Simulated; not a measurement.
The fermium ion Fm+ inside a hard spherical wall (all orbitals vanish at R), configuration held at [Rn] 5f12 7s1 and not refilled when levels cross. All-electron calculation, scalar-relativistic Kohn-Sham, LDA (Slater exchange, Perdew-Wang correlation), spin-unpolarised, spherical densities, point nucleus. Program: a radial shooting solver on a logarithmic mesh with Libxc functionals. Eigenvalues in eV, with the zero of energy where the potential of the charges vanishes at infinity; a dash marks a level that is unbound or too diffuse for the functional's potential to be trusted. A positive occupied level is held by the wall or, in an anion where self-interaction has pushed it up, behind a barrier. The pressure on the wall is -dE/dV.

[
 {"R (bohr)": "free", "E (hartree)": "-34716.6088", "kinetic (hartree)": "42652.187", "e(6s)": "-67.317", "e(6p)": "-32.062", "e(5f)": "-12.043", "e(7s)": "-9.885", "e(6d, empty)": "-6.525", "e(7p, empty)": "-5.261", "pressure (GPa)": "0"},
 {"R (bohr)": "15", "E (hartree)": "-34716.6088", "kinetic (hartree)": "42652.187", "e(6s)": "-67.317", "e(6p)": "-32.062", "e(5f)": "-12.043", "e(7s)": "-9.885", "e(6d, empty)": "-6.525", "e(7p, empty)": "-5.261", "pressure (GPa)": "< 0.0001"},
 {"R (bohr)": "12", "E (hartree)": "-34716.6088", "kinetic (hartree)": "42652.187", "e(6s)": "-67.316", "e(6p)": "-32.061", "e(5f)": "-12.042", "e(7s)": "-9.885", "e(6d, empty)": "-6.524", "e(7p, empty)": "-5.248", "pressure (GPa)": "0.000167"},
 {"R (bohr)": "8", "E (hartree)": "-34716.6068", "kinetic (hartree)": "42652.210", "e(6s)": "-67.228", "e(6p)": "-31.975", "e(5f)": "-11.955", "e(7s)": "-9.777", "e(6d, empty)": "-6.405", "e(7p, empty)": "-4.725", "pressure (GPa)": "0.0957"},
 {"R (bohr)": "5", "E (hartree)": "-34716.5201", "kinetic (hartree)": "42652.742", "e(6s)": "-65.937", "e(6p)": "-30.769", "e(5f)": "-10.651", "e(7s)": "-6.916", "e(6d, empty)": "-4.364", "e(7p, empty)": "1.820", "pressure (GPa)": "10.7"},
 {"R (bohr)": "4", "E (hartree)": "-34716.2579", "kinetic (hartree)": "42654.128", "e(6s)": "-63.772", "e(6p)": "-28.767", "e(5f)": "-8.347", "e(7s)": "-0.506", "e(6d, empty)": "-0.633", "e(7p, empty)": "13.165", "pressure (GPa)": "76.7"},
 {"R (bohr)": "3.5", "E (hartree)": "-34715.8335", "kinetic (hartree)": "42656.313", "e(6s)": "-61.182", "e(6p)": "-26.233", "e(5f)": "-5.471", "e(7s)": "7.765", "e(6d, empty)": "3.865", "e(7p, empty)": "26.162", "pressure (GPa)": "249"},
 {"R (bohr)": "3", "E (hartree)": "-34714.7063", "kinetic (hartree)": "42661.861", "e(6s)": "-55.983", "e(6p)": "-20.675", "e(5f)": "0.482", "e(7s)": "25.362", "e(6d, empty)": "13.098", "e(7p, empty)": "51.381", "pressure (GPa)": "946"},
 {"R (bohr)": "2.5", "E (hartree)": "-34711.3119", "kinetic (hartree)": "42677.287", "e(6s)": "-44.613", "e(6p)": "-7.086", "e(5f)": "13.489", "e(7s)": "66.103", "e(6d, empty)": "34.124", "e(7p, empty)": "104.79", "pressure (GPa)": "4330"},
 {"R (bohr)": "2", "E (hartree)": "-34699.4158", "kinetic (hartree)": "42726.022", "e(6s)": "-14.978", "e(6p)": "31.432", "e(5f)": "44.096", "e(7s)": "171.02", "e(6d, empty)": "89.480", "e(7p, empty)": "232.33", "pressure (GPa)": "25500"},
 {"R (bohr)": "1.5", "E (hartree)": "-34646.6080", "kinetic (hartree)": "42922.164", "e(6s)": "92.395", "e(6p)": "171.68", "e(5f)": "130.18", "e(7s)": "491.51", "e(6d, empty)": "269.71", "e(7p, empty)": "599.09", "pressure (GPa)": "228000"}
]

Run times: 11 timed runs behind this needed 0.25 to 0.33 s of wall time each (median 0.29 s), on one thread (processor not recorded).
